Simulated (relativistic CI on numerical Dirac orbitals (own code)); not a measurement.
# What each ingredient does to the levels of Sg97+

Base calculation: Dirac-Coulomb-Breit CI, KLI orbitals optimised for each configuration, model QED, unscaled Slater integrals.

Configuration list (outside the closed core 1s2): 2s²2p⁵, 2s2p⁶, 2s²2p⁴3s, 2s²2p⁴3p, 2s²2p⁴3d, 2p⁶3s, 2p⁶3p, 2s2p⁵3s, 2p⁶3d, 2s2p⁵3p, 2s²2p⁴4s, 2s²2p⁴4p, 2s2p⁵3d, 2s²2p⁴4d, 2s²2p³3s², 2s²2p⁴4f. Levels of other configurations are missing.

Variants: (1) QED terms removed. Shifts of the energy above 2s²2p⁵ ²P°3/2, in eV, for the lowest level and the first level of each name with at least 55 % of one term (blank where a level changes its place among those of its configuration and J or its character, or is not in the variant):

```csv
Level,Base,Δ(1)
2s²2p⁵ ²P°3/2,0.0,0.0
2s²2p⁵ ²P°1/2,8125.8,+5.4
2s2p⁶ ²S1/2,8985.5,+64.4
2s²2p⁴3s ⁴P5/2,16873.5,-6.0
2s²2p⁴3s ²P3/2,16892.8,-6.0
2s²2p⁴3s ²S1/2,16989.4,-6.0
2s²2p⁴3p ²P°1/2,17228.5,+11.1
2s²2p⁴3p ⁴D°7/2,19449.1,+11.5
2s²2p⁴3d ²D3/2,19791.2,+16.7
2s²2p⁴3d ⁴F9/2,20136.9,+15.8
2s²2p⁴3d ²P1/2,20161.8,+15.8
2s²2p⁴3s ⁴P3/2,25043.1,-0.1
2s²2p⁴3s ²D5/2,25056.1,-0.2
2s²2p⁴3s ²P1/2,25059.1,-0.1
```

At this charge energies of transitions that change n are usually good to better than 1 %, and those within a shell (Δn = 0) to a few per cent.

Ionisation energy from the two ground configurations alone: base 34976.2 eV; QED terms removed 34993.8 eV. The NIST ASD value (theoretical) is 35000 eV.

LS names give the leading component of a level, which can be under half, so a name can repeat, a term be missing and a line seem to break the LS rules.

Time and hardware: of two timed runs behind this, the shorter needed 0.45 s of wall time and the longer 1.1 s, on one thread (processor not recorded).
